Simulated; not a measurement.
Species: Se I. Configuration: [Ar] 3d10 4s2 4p2 4f2 (not the ground configuration). Method: non-relativistic Kohn-Sham, XLYP, spin-polarised, spherical densities, point nucleus; open shells are filled with parallel spins first; computed with a radial shooting solver on a logarithmic mesh with Libxc functionals.

Normalised radial functions P(r) = r R(r), r in bohr:

| r | 3d up | 4s up | 4p down |
|---|---|---|---|
| 0.004505 | 0.0001 | 0.0631 | 0.0024 |
| 0.006203 | 0.0001 | 0.0818 | 0.0045 |
| 0.008543 | 0.0003 | 0.1034 | 0.0082 |
| 0.01176 | 0.0009 | 0.1261 | 0.0147 |
| 0.0162 | 0.0021 | 0.1458 | 0.0259 |
| 0.02231 | 0.0052 | 0.1549 | 0.0442 |
| 0.03048 | 0.0123 | 0.1427 | 0.0718 |
| 0.04198 | 0.0284 | 0.0952 | 0.1116 |
| 0.05781 | 0.0630 | 0.0036 | 0.1606 |
| 0.07961 | 0.1323 | -0.1220 | 0.2058 |
| 0.1096 | 0.2594 | -0.2361 | 0.2190 |
| 0.151 | 0.4646 | -0.2561 | 0.1609 |
| 0.2079 | 0.7440 | -0.1076 | 0.0070 |
| 0.284 | 1.0322 | 0.1714 | -0.2001 |
| 0.3911 | 1.2308 | 0.4069 | -0.3517 |
| 0.5387 | 1.2172 | 0.3460 | -0.2965 |
| 0.7418 | 0.9803 | -0.0640 | 0.0042 |
| 1.022 | 0.6305 | -0.5809 | 0.4189 |
| 1.407 | 0.3112 | -0.8610 | 0.7221 |
| 1.922 | 0.1126 | -0.7538 | 0.7521 |
| 2.647 | 0.0249 | -0.4114 | 0.5364 |
| 3.645 | 0.0029 | -0.1319 | 0.2571 |
| 5.019 | 0.0001 | -0.0211 | 0.0711 |
| 6.912 | 0.0000 | -0.0015 | 0.0098 |
| 9.519 | 0.0000 | 0.0000 | 0.0005 |
| 13 | 0.0000 | 0.0000 | 0.0000 |
| 17.91 | 0.0000 | 0.0000 | 0.0000 |
| 24.66 | 0.0000 | 0.0000 | 0.0000 |
| 33.96 | 0.0000 | 0.0000 | 0.0000 |

3d up: eigenvalue -71.001 eV, 0 radial nodes, <r> = 0.627 bohr, 90 % of the charge inside 1.04 bohr. 4s up: eigenvalue -31.659 eV, 3 radial nodes at r = 0.0584, 0.237, 0.713 bohr, <r> = 1.72 bohr, 90 % of the charge inside 2.52 bohr. 4p down (empty): eigenvalue -18.379 eV, 2 radial nodes at r = 0.210, 0.739 bohr, <r> = 2.03 bohr, 90 % of the charge inside 3.06 bohr.

The run behind this took 0.28 s (wall time) on one thread (processor not recorded).
